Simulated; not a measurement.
The structure below was handed to an optimiser as a first guess. Ga2(mu-H)2H4 (intended: digallane, with two bridging and four terminal H), all coordinates scaled by 1.25.

```xyz
8

Ga     1.6545    -0.0432    -0.0024
Ga    -1.6486     0.0395     0.0078
H     -0.0174     1.5734     0.0171
H      2.6007     0.0051     1.6883
H      2.5319    -0.0022    -1.7304
H      0.0034    -1.5714     0.0270
H     -2.5836     0.0050     1.7045
H     -2.5408    -0.0061    -1.7119
```
Charge 0, spin multiplicity 1.

Level of theory: PBE0/def2-TZVP, restricted as run.

After 10 energy evaluations the energy has fallen by 115.2 kcal/mol and the molecule has contracted to the intended doubly bridged structure. Against the start: Newly counted as bonds: Ga1–Ga2 (3.30 → 2.59 Å), Ga1–H3 (2.33 → 1.75 Å), Ga1–H4 (1.94 → 1.55 Å), Ga1–H5 (1.94 → 1.55 Å), Ga1–H6 (2.25 → 1.75 Å), Ga2–H3 (2.24 → 1.75 Å), Ga2–H6 (2.31 → 1.75 Å), Ga2–H7 (1.94 → 1.55 Å), Ga2–H8 (1.94 → 1.55 Å). The end point (D2h): minimum.

Final geometry:
```xyz
8

Ga     1.2955    -0.0031    -0.0044
Ga    -1.2954     0.0031     0.0045
H      0.0029     1.1834    -0.0019
H      1.9564    -0.0007     1.4026
H      1.9432    -0.0087    -1.4176
H     -0.0028    -1.1833     0.0048
H     -1.9466     0.0087     1.4161
H     -1.9529     0.0007    -1.4041
```

Bonds are judged by distance (1.2 times the sum of covalent radii, 1.32 for bridging hydrogen, 1.5 where pieces are held stiffly; atoms across a flat four-ring of two O, N, S or halogen bridges, and doubly bridged s-block atoms, are not joined).
